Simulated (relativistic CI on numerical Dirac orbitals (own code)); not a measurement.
## Electric-dipole transitions in Bk XLII

These numbers are calculated, not measured: Dirac-Coulomb-Breit CI, KLI orbitals optimised for each configuration, QED by a radiative potential, unscaled Slater integrals (own radial code, finite nucleus).

Configuration list (outside the closed core [Ar] 3d10): 4s2.4p6.4d10.4f10, 4s2.4p6.4d9.4f11, 4s2.4p6.4d10.4f9.5s, 4s2.4p6.4d8.4f12, 4s2.4p6.4d10.4f8.5s2, 4s2.4p6.4d10.4f9.5p, 4s2.4p5.4d10.4f11, 4s2.4p6.4d10.4f8.5s.5p, 4s2.4p6.4d9.4f10.5s, 4s.4p6.4d10.4f11, 4s2.4p4.4d10.4f12, 4s2.4p5.4d9.4f12, 4p6.4d10.4f12, 4s.4p6.4d9.4f12, 4p6.4d10.4f11.5s, 4p6.4d10.4f11.5p. Levels of other configurations are missing.

| λ vac (Å) | Lower | Upper | A (s⁻¹) | log gf | S velocity/length |
| --- | --- | --- | --- | --- | --- |
| 33.437 | 4s2.4p6.4d10.4f10 5I_8 [1] | 4s2.4p6.4d10.4f9.5s 3K°_8 [398] | 9.75e+06 | -4.56 | 1.71 |
| 34.042 | 4s2.4p6.4d10.4f10 5I_8 [1] | 4s2.4p6.4d10.4f9.5s 3I°_7 [353] | 5.77e+06 | -4.82 | 3.13 |
| 34.131 | 4s2.4p6.4d10.4f10 3G_5 [2] | 4s2.4p6.4d10.4f9.5s 3K°_6 [391] | 3.16e+06 | -5.14 | 1.08 |
| 34.146 | 4s2.4p6.4d10.4f10 3G_5 [2] | 4s2.4p6.4d10.4f9.5s 5F°_4 [390] | 6.53e+06 | -4.99 | 1.93 |
| 34.159 | 4s2.4p6.4d10.4f10 5I_8 [1] | 4s2.4p6.4d10.4f9.5s 3I°_7 [345] | 7.29e+06 | -4.72 | 3.09 |
| 34.283 | 4s2.4p6.4d10.4f10 5I_8 [1] | 4s2.4p6.4d10.4f9.5s 3K°_7 [335] | 4.08e+06 | -4.97 | 3.01 |
| 34.304 | 4s2.4p6.4d10.4f10 3D_2 [3] | 4s2.4p6.4d10.4f9.5s 3P°_1 [385] | 2.08e+07 | -4.96 | 2.76 |
| 34.347 | 4s2.4p6.4d10.4f10 5I_8 [1] | 4s2.4p6.4d10.4f9.5s 3L°_8 [330] | 2.23e+06 | -5.17 | 1.96 |
| 34.494 | 4s2.4p6.4d10.4f10 3H_6 [4] | 4s2.4p6.4d10.4f9.5s 3K°_7 [392] | 4.49e+06 | -4.92 | 0.83 |
| 34.600 | 4s2.4p6.4d10.4f10 5I_8 [1] | 4s2.4p6.4d10.4f9.5s 5I°_8 [312] | 4.09e+06 | -4.90 | 2.55 |
| 34.639 | 4s2.4p6.4d10.4f10 3G_5 [2] | 4s2.4p6.4d10.4f9.5s 3H°_6 [354] | 6.12e+06 | -4.84 | 0.82 |
| 34.669 | 4s2.4p6.4d10.4f10 5I_8 [1] | 4s2.4p6.4d10.4f9.5s 3K°_8 [306] | 1.72e+07 | -4.28 | 3.08 |
| 34.680 | 4s2.4p6.4d10.4f10 3F_4 [5] | 4s2.4p6.4d10.4f9.5s 5F°_4 [390] | 1.80e+07 | -4.53 | 1.77 |
| 34.773 | 4s2.4p6.4d10.4f10 3F_4 [6] | 4s2.4p6.4d10.4f9.5s 5F°_4 [390] | 1.01e+07 | -4.78 | 2.00 |
| 34.776 | 4s2.4p6.4d10.4f10 3G_5 [2] | 4s2.4p6.4d10.4f9.5s 3I°_6 [343] | 6.42e+06 | -4.82 | 1.08 |
| 34.893 | 4s2.4p6.4d10.4f10 5I_8 [1] | 4s2.4p6.4d10.4f9.5s 1M°_9 [289] | 5.83e+06 | -4.69 | 1.28 |
| 34.990 | 4s2.4p6.4d10.4f10 3G_5 [2] | 4s2.4p6.4d10.4f9.5s 3F°_4 [327] | 1.23e+07 | -4.69 | 4.03 |
| 35.003 | 4s2.4p6.4d10.4f10 1D_2 [8] | 4s2.4p6.4d10.4f9.5s 3F°_2 [400] | 1.23e+07 | -4.95 | 1.69 |
| 35.046 | 4s2.4p6.4d10.4f10 5I_8 [1] | 4s2.4p6.4d10.4f9.5s 3K°_7 [280] | 4.49e+06 | -4.91 | 4.53 |
| 35.063 | 4s2.4p6.4d10.4f10 3G_5 [2] | 4s2.4p6.4d10.4f9.5s 3G°_5 [322] | 6.92e+06 | -4.85 | 2.80 |
| 35.145 | 4s2.4p6.4d10.4f10 3H_6 [4] | 4s2.4p6.4d10.4f9.5s 3I°_7 [345] | 5.13e+06 | -4.85 | 0.87 |
| 35.159 | 4s2.4p6.4d10.4f10 3G_5 [2] | 4s2.4p6.4d10.4f9.5s 3H°_6 [317] | 1.05e+07 | -4.60 | 1.48 |
| 35.238 | 4s2.4p6.4d10.4f10 5I_8 [1] | 4s2.4p6.4d10.4f9.5s 3K°_8 [271] | 7.73e+06 | -4.61 | 3.26 |
| 35.268 | 4s2.4p6.4d10.4f10 5I_8 [9] | 4s2.4p6.4d10.4f9.5s 3K°_8 [398] | 9.68e+06 | -4.51 | 3.63 |
| 35.397 | 4s2.4p6.4d10.4f10 5I_8 [1] | 4s2.4p6.4d10.4f9.5s 5K°_9 [258] | 8.16e+06 | -4.54 | 3.98 |
| 35.419 | 4s2.4p6.4d10.4f10 3D_2 [3] | 4s2.4p6.4d10.4f9.5s 5H°_3 [304] | 1.04e+07 | -4.87 | 3.13 |
| 35.424 | 4s2.4p6.4d10.4f10 5I_8 [1] | 4s2.4p6.4d10.4f9.5s 3K°_8 [257] | 2.54e+06 | -5.09 | 4.16 |
| 35.491 | 4s2.4p6.4d10.4f10 3G_5 [2] | 4s2.4p6.4d10.4f9.5s 3H°_6 [293] | 1.14e+07 | -4.55 | 2.76 |
| 35.688 | 4s2.4p6.4d10.4f10 3G_5 [2] | 4s2.4p6.4d10.4f9.5s 3K°_6 [279] | 3.17e+06 | -5.10 | 1.06 |
| 35.789 | 4s2.4p6.4d10.4f10 5I_8 [1] | 4s2.4p6.4d10.4f9.5s 3L°_9 [232] | 2.46e+06 | -5.05 | 0.76 |
| 35.918 | 4s2.4p6.4d10.4f10 3H_6 [4] | 4s2.4p6.4d10.4f9.5s 3H°_6 [290] | 4.04e+06 | -4.99 | 2.38 |
| 35.962 | 4s2.4p6.4d10.4f10 3F_4 [5] | 4s2.4p6.4d10.4f9.5s 1H°_5 [299] | 4.61e+06 | -5.01 | 0.40 |
| 35.992 | 4s2.4p6.4d10.4f10 3D_2 [3] | 4s2.4p6.4d10.4f9.5s 3F°_2 [270] | 8.02e+06 | -5.11 | 2.91 |
| 36.014 | 4s2.4p6.4d10.4f10 3D_2 [3] | 4s2.4p6.4d10.4f9.5s 3F°_3 [267] | 6.31e+06 | -5.07 | 2.54 |
| 36.075 | 4s2.4p6.4d10.4f10 5I_8 [1] | 4s2.4p6.4d10.4f9.5s 5I°_8 [212] | 6.01e+06 | -4.70 | 0.27 |
| 36.386 | 4s2.4p6.4d10.4f10 3H_6 [4] | 4s2.4p6.4d10.4f9.5s 3I°_7 [263] | 3.40e+06 | -5.00 | 0.68 |
| 36.452 | 4s2.4p6.4d10.4f10 5I_8 [1] | 4s2.4p6.4d10.4f9.5s 5M°_9 [188] | 2.89e+06 | -4.96 | 0.87 |
| 40.609 | 4s2.4p6.4d10.4f10 3G_5 [2] | 4s2.4p6.4d10.4f9.5s 3G°_5 [113] | 5.28e+06 | -4.84 | 4.93 |
| 40.726 | 4s2.4p6.4d10.4f10 3F_4 [6] | 4s2.4p6.4d10.4f9.5s 3D°_3 [116] | 9.16e+06 | -4.80 | 3.42 |
| 40.942 | 4s2.4p6.4d10.4f10 3L_9 [16] | 4s2.4p6.4d10.4f9.5s 3M°_10 [137] | 3.72e+06 | -4.71 | 0.32 |
| 41.241 | 4s2.4p6.4d10.4f10 1D_2 [8] | 4s2.4p6.4d10.4f9.5s 3F°_2 [117] | 1.07e+07 | -4.86 | 0.60 |
| 41.376 | 4s2.4p6.4d10.4f10 3M_10 [22] | 4s2.4p6.4d10.4f9.5s 3M°_10 [137] | 5.84e+06 | -4.50 | 0.63 |
| 41.499 | 4s2.4p6.4d10.4f10 3F_4 [6] | 4s2.4p6.4d10.4f9.5s 3G°_5 [113] | 4.07e+06 | -4.94 | 3.59 |
| 41.880 | 4s2.4p6.4d10.4f10 3H_6 [4] | 4s2.4p6.4d10.4f9.5s 5H°_7 [109] | 2.17e+06 | -5.07 | 0.26 |
| 43.320 | 4s2.4p6.4d10.4f10 5G_6 [12] | 4s2.4p6.4d10.4f9.5s 5F°_5 [110] | 8.25e+06 | -4.59 | 0.40 |

Terms are leading LS components. Brackets give the number of a level in order of energy, since labels repeat. The list gives strong lines, with weight on those to low levels, among the lowest 400 of 9825 levels, so that lines to higher ones, which can be the strongest, are missing. Levels whose partners in the same complex of configurations lie outside the list can be far off, and so can their lines. Rates are taken at the computed energies, electric ones in the length gauge. A velocity-to-length ratio far from 1 marks an uncertain rate.

At this charge energies of transitions that change n are usually good to better than 1 %, and those within a shell (Δn = 0) to a few per cent.

LS names give the leading component of a level, which can be under half, so a name can repeat, a term be missing and a line seem to break the LS rules.

Time and hardware: the run behind this needed 14 s (wall time) on one thread (processor not recorded).
